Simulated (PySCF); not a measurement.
# Exact simulation of a proton spin system

Molecule: `InChI=1S/C7H8/c1-2-4-5(2)7-3(1)6(4)7/h2-7H,1H2/t2-,3+,4+,5-,6+,7-`.

Bonds (- single, = double, # triple, : aromatic): C1-C2 1.509 Å, C2-C3 1.509 Å, C3-C4 1.507 Å, C4-C5 1.541 Å, C5-C6 1.509 Å, C6-C7 1.509 Å, C6-C1 1.509 Å, C4-C2 1.509 Å, C7-C5 1.507 Å, C7-C3 1.541 Å. C1 carries H8, H9; C2 carries H10; C3 carries H11; C4 carries H12; C5 carries H13; C6 carries H14; C7 carries H15. Stereochemistry as in C1[C@H]2[C@@H]3[C@H]2[C@@H]2[C@H]1[C@H]32.

Non-relativistic Hamiltonian, rapidly exchanging positions averaged, a single conformation, isolated molecule. J: B3LYP/pcJ-1 (without the spin–dipole term); PBE0-D3(BJ)/def2-SVP structure; shielding tensors at B3LYP/pcSseg-2 (GIAO); PySCF.

δ = σ(ref) − σ, references computed at the same level: TMS for ¹H.

The 8-spin Hamiltonian (Zeeman plus full scalar coupling among like nuclei) was diagonalised exactly; lines are Lorentzian, 0.4 Hz wide, and the maxima above 3 % are listed with the tallest set to 100.

Peak list at 800 MHz for the spins H8/H9/H10/H11/H12/H13/H14/H15:
δ in ppm (height): 2.002 (37), 2.000 (72), 1.998 (37), 1.405 (17), 1.403 (94), 1.402 (35), 1.398 (35), 1.397 (100), 1.395 (18), 1.179 (6), 1.178 (9), 1.177 (10), 1.176 (15), 1.175 (9), 1.175 (10), 1.174 (10), 1.173 (11), 1.172 (16), 1.170 (28), 1.169 (15), 1.169 (14), 1.168 (16), 1.167 (9), 1.167 (10), 1.166 (9), 1.165 (9), 1.165 (9), 1.164 (13), 1.163 (9), 1.162 (8), 1.161 (5)

**Question.** Extract the chemical shifts and coupling constants behind this pattern (give the signs of the calculation).

**Answer.** 
Shifts (ppm): H8/H9 2.00, H10/H14 1.17, H11/H12/H13/H15 1.40.
Couplings (Hz): H8–H9: -11.4; H8–H10, H8–H14, H9–H10, H9–H14: 1.6; H8–H11, H8–H15, H9–H12, H9–H13: -0.3; H8–H12, H8–H13, H9–H11, H9–H15: -0.3; H10–H11, H10–H12, H13–H14, H14–H15: 5.5; H10–H13, H10–H15, H11–H14, H12–H14: -0.6; H10–H14: 1.1; H11–H12, H13–H15: 6.4; H11–H13, H12–H15: 1.6; H11–H15, H12–H13: 2.6.
These are the parameters used. A line list fixes at most the relative signs, and those only where coupling is strong; other parameter sets or atom labellings may fit too, and couplings well below the line width leave little trace. Those between chemically equivalent but magnetically inequivalent protons (AA′, BB′) do shape the pattern.

Unscaled 3J(H,H) at this level run about 10 % above measured values.

Wall-clock times with 15 atoms in the input: B3LYP/pcJ-1 indirect spin-spin coupling, 40 s; B3LYP/pcSseg-2 NMR shielding, 52 s. They ran on one thread (processor not recorded). This isn't a like-for-like benchmark.
